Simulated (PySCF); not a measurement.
AlF$_{3}$ (SMILES [F][Al]([F])[F]), singlet, geometry from GFN2-xTB (such geometries of metal compounds can be far from the true shape); CCSD/STO-3G (PySCF).

This input is right and runs as meant.

Input for PySCF:
```python
from pyscf import gto, scf, cc

mol = gto.Mole()
mol.atom = '''
    Al    0.000000   -0.000000   -0.000000
    F    -0.020933    1.630854    0.037916
    F     1.423183   -0.797103   -0.027175
    F    -1.402250   -0.833751   -0.010741
'''
mol.basis = 'sto-3g'
mol.charge = 0
mol.spin = 0
mol.verbose = 4
mol.build()

mf = scf.RHF(mol)
mf.kernel()

mycc = cc.CCSD(mf)
mycc.kernel()
print('E(CCSD) = %.10f' % mycc.e_tot)
```

It converges to -533.33650 Eh.

Edit:
```diff
 mf = scf.RHF(mol)
+mf.max_cycle = 3
 mf.kernel()
```

Problem. What happens when this is run?

Solution. max_cycle is too small for the SCF. The run doesn't converge: `SCF not converged.`.

Edit:
```diff
 mol.charge = 0
-mol.spin = 0
+mol.spin = 2
 mol.build()
-mf = scf.RHF(mol)
+mf = scf.UHF(mol)
 mf.kernel()
```

Problem. What happens when this is run?

Solution. The spin was typed as 2, another state of the same parity. The run ends without an error, but with the wrong result: -532.98245 Eh against -533.33650 Eh for the correct input (222.2 kcal/mol). Signs: electrons (alpha, beta) 21, 19 in place of 20, 20; <S^2> 2.01 in place of 0.00.

Edit:
```diff
 mf = scf.RHF(mol)
+mf.max_cycle = 2
 mf.kernel()
```

Problem. What happens when this is run?

Solution. The correlated step ran on an unconverged SCF. The run doesn't converge: `SCF not converged.`.

Edit:
```diff
-mycc = cc.CCSD(mf)
+mycc = cc.CCSD(mf, frozen=16)
 mycc.kernel()
```

Problem. What does the program do after this edit?

Solution. frozen counts orbitals, but it was given the number of core electrons, so 16 of the 20 occupied orbitals are frozen, valence ones among them. The run ends without an error, but with the wrong result: -533.27187 Eh against -533.33650 Eh for the correct input (40.56 kcal/mol).
